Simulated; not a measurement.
Es73+, 26 electrons, occupied as [Ar] 3d8. All-electron calculation, scalar-relativistic Kohn-Sham, r2SCAN, spin-polarised, spherical densities, finite nucleus; open shells are filled with parallel spins first (spin-orbit coupling, left out, can overturn this in heavy ions); meta-GGA in the generalised Kohn-Sham scheme; Fermi nuclear charge, rms radius 5.85 fm (estimated from 0.836 A^(1/3) + 0.57 fm). Program: a radial shooting solver on a logarithmic mesh with Libxc functionals.

Normalised radial functions P(r) = r R(r), r in bohr:

r           3p up   3d up
0.001487   0.0544  0.0005
0.001845   0.0762  0.0008
0.00229    0.1064  0.0014
0.002842   0.1481  0.0024
0.0035     0.2028  0.0042
0.004343   0.2794  0.0074
0.00539    0.3819  0.0129
0.00669    0.5163  0.0224
0.008303   0.6879  0.0388
0.01031    0.8990  0.0665
0.01269    1.1353  0.1106
0.01575    1.3994  0.1847
0.01954    1.6479  0.3025
0.02426    1.8212  0.4829
0.0301     1.8342  0.7467
0.03736    1.5878  1.1096
0.046      1.0295  1.5515
0.05709    0.1062  2.0720
0.07085   -1.0509  2.5717
0.08794   -2.1721  2.9193
0.1091    -2.9020  2.9698
0.1344    -2.9838  2.6593
0.1668    -2.4290  2.0180
0.207     -1.5340  1.2506
0.2569    -0.7235  0.6027
0.3188    -0.2409  0.2125
0.3957    -0.0526  0.0508

3p up: eigenvalue -10418.7 eV, 1 radial node at r = 0.0583 bohr, <r> = 0.133 bohr, 90 % of the charge inside 0.198 bohr. 3d up: eigenvalue -9389.0 eV, 0 radial nodes, <r> = 0.121 bohr, 90 % of the charge inside 0.185 bohr.

The run behind this took 0.2 s (wall time) on one thread (processor not recorded).
